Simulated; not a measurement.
Task: Am1.25+, configuration [Rn] 5f7 7s(up 0.75, down 0) (fractional occupations, a model configuration). Method: scalar-relativistic Kohn-Sham, r2SCAN, spin-polarised, spherical densities, finite nucleus; open shells are filled with parallel spins first (spin-orbit coupling, left out, can overturn this in heavy ions); meta-GGA in the generalised Kohn-Sham scheme; Fermi nuclear charge, rms radius 5.9048 fm; computed with a radial shooting solver on a logarithmic mesh with Libxc functionals. Some entries of the table are withheld. Estimate them.

orbital  occ.  eigenvalue (eV)  r(max) (bohr)  <r> (bohr)
1s up       1        -125545.2       0.007661     0.01301
1s down     1        -125545.2       0.007661     0.01301
2s down     1        -23809.45        0.04594     0.05458
2s up       1        -23809.44        0.04594     0.05458
2p down     3        -19562.59        0.03961     0.05131
2p up       3        -19562.59        0.03961     0.05131
3s up       1        -6094.189         0.1302      0.1408
3s down     1        -6093.145         0.1302      0.1408
3p up       3        -4920.343         0.1338      0.1458
3p down     3        -4919.249         0.1338      0.1458
3d up       5        -3946.529         0.1097      0.1329
3d down     5        -3945.701         0.1096      0.1329
4s up       1        -1595.040         0.2896      0.3039
4s down     1        -1594.543         0.2896      0.3040
4p up       3        -1210.690         0.3107      0.3284
4p down     3        -1210.370         0.3108      0.3285
4d up       5        -838.5592         0.3136      0.3403
4d down     5        -838.1620         0.3137      0.3404
4f up       7        -451.3665         0.2713      0.3340
4f down     7        -450.5044         0.2715      0.3339
5s up       1        -365.6230         0.5989      0.6296
5s down     1        -362.6556         0.5971      0.6269
5p up       3        -246.0328         0.6662      0.7094
5p down     3        -241.8260         0.6636      0.7058
5d up       5        -122.8481         0.7483      0.8271
5d down     5        -117.5631         0.7447      0.8231
6s up       1         -61.3917          1.268       1.386
6s down     1         -56.8079          1.278       1.414
6p up       3              (1)          1.523       1.724
6p down     3              (2)          1.545       1.765
5f up       7         -11.9406         0.9560       1.310
7s up    0.75         -10.7553          3.231       3.637
5f down     0          -6.7169         0.9559       1.397

Result: 
(1) 6p up eigenvalue (eV): -32.6751
(2) 6p down eigenvalue (eV): -29.4730

Run time: the run behind this needed 0.4 s of wall time on one thread (processor not recorded).
